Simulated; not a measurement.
Question: Spin polarisation of the 3p3 shell in S+. Start: [Ne] 3s2 3p(up 1.5, down 1.5); electrons of 3p are moved from spin down to spin up, other shells keep equal spins. Calculated with a radial shooting solver on a logarithmic mesh with Libxc functionals: scalar-relativistic Kohn-Sham, PBE, spin-polarised, spherical densities, finite nucleus; Fermi nuclear charge, rms radius of each element as measured or else 0.836 A^(1/3) + 0.57 fm. Estimate the energy gained and the exchange splitting at a moment of 3 Bohr magnetons.

Answer: At moment 3 the spin-polarisation energy is -2.389 eV and the 3p exchange splitting 3.267 eV, that is 1.089 eV per Bohr magneton; E = -I m^2/4 would give I = 1.062 eV.

Run times: two timed runs behind this took 0.12 s of wall time each, on one thread (processor not recorded).
